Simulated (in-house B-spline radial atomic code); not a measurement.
# Binding energies in Md³⁺

NIST's tabulated ground configuration is [Rn] 5f12; each binding energy is the energy of the ion with one electron taken from that subshell, relaxed, less that of the parent. Method: Dirac-Hartree-Fock, average of configuration, Fermi nucleus of rms radius 5.89206 fm. Calculated with an all-electron radial atomic-structure program (B-spline basis). Energies include first-order Breit, QED and recoil terms.

```csv
subshell,X-ray name,binding energy (eV),-ε (eV),relaxation (eV)
1s,K,145559,146702.9,115.6
2s,L1,28435,28655.6,69.7
2p1/2,L2,27475.9,27705.5,76.3
2p3/2,L3,21393.4,21541.4,68.0
3s,M1,7484.6,7558.3,40.7
3p1/2,M2,7047.1,7122.4,42.6
3p3/2,M3,5600.7,5655.1,38.0
3d3/2,M4,4929.7,4983.8,42.2
3d5/2,M5,4657,4706.0,40.7
4s,N1,2068.1,2097.1,20.5
4p1/2,N2,1864.4,1893.2,20.8
4p3/2,N3,1466.7,1488.6,18.3
4d3/2,N4,1147.9,1168.8,18.8
4d5/2,N5,1077.7,1097.0,18.1
5s,O1,513.2,524.4,9.0
5p1/2,O2,427.2,437.8,8.7
5p3/2,O3,325.2,333.1,7.1
5d3/2,O4,197.8,204.3,6.2
5d5/2,O5,182.5,188.3,5.8
6s,P1,101.5,103.6,1.7
6p1/2,P2,72.99,74.74,1.43
6p3/2,P3,55.37,56.30,0.84
5f,-,40.7,43.90,3.36
```

Relaxation = -ε minus the binding energy without Breit, QED and recoil terms.

Emission lines follow as differences of binding energies, with λ = 12398.42 eV·Å / E:

| line | holes | energy (eV) | wavelength (Å) |
| --- | --- | --- | --- |
| K-L3 | 1s → 2p3/2 | 124165.9 | 0.099854 |
| K-L2 | 1s → 2p1/2 | 118083.4 | 0.105 |
| K-M3 | 1s → 3p3/2 | 139958.6 | 0.088586 |
| L3-M5 | 2p3/2 → 3d5/2 | 16736.4 | 0.74081 |
| L2-M4 | 2p1/2 → 3d3/2 | 22546.2 | 0.54991 |
| L1-M3 | 2s → 3p3/2 | 22834.3 | 0.54297 |
| L3-M1 | 2p3/2 → 3s | 13908.8 | 0.89141 |
| L2-N4 | 2p1/2 → 4d3/2 | 26328.0 | 0.47092 |

(1) What screening constant σ does Moseley's law, E = (3/4)·13.6057 eV·(Z - σ)², need for K-L3?

Moseley's non-relativistic formula needs a falling, then negative, screening constant for heavy elements, because relativity binds the 1s electron more strongly than the formula allows.

(2) What does it cost to remove both a 2s and a 6p3/2 electron?

(3) What does it cost to remove both a 1s and a 4d3/2 electron?

(4) What does it cost to remove both a 4d3/2 and a 5f electron?

Answers

(1) σ = -9.31.

(2) 28506 eV, which is 15.45 eV more than the two single binding energies together.

(3) 146770 eV, which is 60.77 eV more than the two single binding energies together.

(4) 1208.7 eV, which is 20.05 eV more than the two single binding energies together.

Time and hardware: 39 timed runs behind this needed 2 to 3.1 s of wall time each (median 2.6 s), on one thread (processor not recorded).
